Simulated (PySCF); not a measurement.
Species: In(AsH3)Me3, C3H12AsIn.
SMILES: `[CH3][In]([CH3])([CH3])<-[AsH3]`

The closed-shell ground state was solved at several levels (PySCF, density fitting, gas phase). Isolated species at its PBE0-D3(BJ)/def2-SVP geometry, gas phase. Atoms past krypton carry effective core potentials; spin–orbit coupling is left out.

```csv
level,basis functions,total energy (Eh),HOMO (eV),LUMO (eV),gap (eV),dipole (D)
PBE0/pcSseg-1 (def2-TZVP on In),202,-2546.8417,-6.68,-0.10,6.58,2.58
PBE0/def2-SVPD,226,-2546.7288,-6.75,-0.32,6.43,2.52
```

Q: What might KT2/pcSseg-1 (def2-TZVP on In) (202 basis functions) give for the same quantities?

A: Total energy -2559.4468 Eh, HOMO -5.61 eV, LUMO -0.95 eV, gap 4.66 eV, dipole 2.52 D.

Q: Over all these levels, which gives the widest orbital gap and which the narrowest?

A: PBE0/pcSseg-1 (def2-TZVP on In) (global hybrid, 25 % exact exchange) has the widest, 6.58 eV, and KT2/pcSseg-1 (def2-TZVP on In) (GGA) the narrowest, 4.66 eV. The two share the basis. From the narrowest to the widest the HOMO moves by -1.07 eV and the LUMO by +0.85 eV.

Q: How far do the dipole and the HOMO energy spread over the levels?

A: The dipole runs from 2.52 to 2.58 D (mean 2.54 D) and the HOMO from -6.75 to -5.61 eV.

Wall times with 17 atoms in the input: PBE0/pcSseg-1 In:def2-TZVP NMR shielding, 31 s; KT2/pcSseg-1 In:def2-TZVP NMR shielding, 34 s; TDDFT PBE0/def2-SVPD, 42 s. They ran on one thread of Intel Xeon 6975P-C. Each time covers all that its run computed. The hosts were shared with other jobs, which can slow a run.
